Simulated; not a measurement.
Reaction (formal exchange of groups at the Al–N bond): `[AlH2][NH][SiH3]` + `CCF` → `C[CH](F)[AlH2]` + `N[SiH3]`

Gas-phase electronic energies from the program, PBE0-D4/def2-TZVP geometries. CCSD(T)/CBS is the MP2 limit (def2-TZVPP, def2-QZVPP) plus CCSD(T) − MP2 in def2-TZVPP, frozen cores. This one scheme is used for every species. DFT in def2-TZVPP.

CCSD(T)/CBS gives +1.51 eV.

(1) Another level gave +1.60 eV. Which?
A. BLYP-D4/def2-TZVPP
B. CCSD/def2-TZVPP
C. HF/def2-TZVPP
D. r2SCAN-D4/def2-TZVPP

Largest T1 diagnostic among the species: 0.011.

Results:

(1) C. HF/def2-TZVPP 1.60, r2SCAN-D4 1.50, BLYP-D4 1.44, CCSD/def2-TZVPP 1.55 eV.

At CCSD(T), def2-SVP lies +0.09 eV from the extrapolated value and def2-TZVPP +0.03 eV. Leaving LDA and LC-ωPBE aside and taking each functional with its dispersion term where it has one, the values, not all of them listed here, spread over 0.16 eV, from revPBE-D4 to BHLYP-D4.

CCSD(T)/CBS has its own doubt, a few kJ/mol and more with outer-core shells, so smaller differences from it don't rank the levels.

Wall times of runs on species here (7 to 10 atoms): CCSD(T)/def2-SVP single point (4 runs), 0.3 to 3.4 s each; PBE0-D4/def2-TZVP vibrational analysis (4 runs), 15 s to 2.4 min each. They ran on 2 to 4 threads of Arm Neoverse V1 or Arm Neoverse V2 (where recorded). Some hosts were shared, and the program was a development build.
